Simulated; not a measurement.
Consider the formal exchange of groups at the In–C bond: `[CH3][In]([CH3])[F]` + `OC[TeH]` → `[CH3][In]([F])[TeH]` + `CCO`.

Calculated with an electronic-structure code (gas phase, PBE0-D4/def2-TZVP geometries, no zero-point term in ΔE). CCSD(T)/CBS is the MP2 limit (def2-TZVPP, def2-QZVPP) plus CCSD(T) − MP2 in def2-TZVPP, frozen cores. DFT in def2-TZVPP. HSE06 is defined as in plane-wave codes. Elements past krypton have def2 core potentials. For In, Te outer-core shells are correlated without core-valence functions, which leaves a few kJ/mol of doubt a bond. One conformer a species, not always the lowest.

Problem. Is it downhill or uphill in electronic energy at CCSD(T)/CBS, and by how much? (Best estimate.)

Solution. The calculation gave: Downhill: ΔE = -34.1 kcal/mol.

Problem. What do these levels give: revPBE-D4, r2SCAN-D4, HSE06-D4, ωB97X-V, PBE-QIDH, r2SCANh, BHLYP, HF/def2-SVP, HF/def2-TZVPP, MP2/def2-TZVPP, SCS-MP2/def2-TZVPP, MP2/CBS(def2)? (Estimate.)

Solution. The calculation gave: revPBE-D4 -31.0, r2SCAN-D4 -33.9, HSE06-D4 -34.6, ωB97X-V -34.4, PBE-QIDH -35.8, r2SCANh -34.7, BHLYP -36.9, HF/def2-SVP -44.6, HF/def2-TZVPP -40.7, MP2/def2-TZVPP -33.6, SCS-MP2/def2-TZVPP -33.7, MP2/CBS(def2) -34.4 kcal/mol.

Largest T1 diagnostic among the species: 0.014.

In def2-TZVPP, CCSD(T) changes the Hartree–Fock value by +7.4 kcal/mol (the triples alone add +1.0 kcal/mol) and MP2 changes it by +7.1 kcal/mol. From r2SCAN to r2SCAN0 (25 % exact exchange), in def2-TZVPP and without D4, ΔE moves by −2.0 kcal/mol. At CCSD(T), def2-SVP lies −6.6 kcal/mol from the extrapolated value and def2-TZVPP +0.8 kcal/mol.

Wall-clock times of runs on species here (7 to 10 atoms): revPBE-D4/def2-TZVPP single point (4 runs), 1.6 to 1.9 s each; CCSD(T)/def2-SVP single point (4 runs), 2 to 8.5 s each; MP2/def2-QZVPP single point (4 runs), 13 to 15 s each; CCSD(T)/def2-TZVPP single point (4 runs), 30 s to 3.2 min each. They ran on 2 to 4 threads of Arm Neoverse V1 or Arm Neoverse V2 (where recorded). Some hosts were shared with other jobs. The program was a development build.
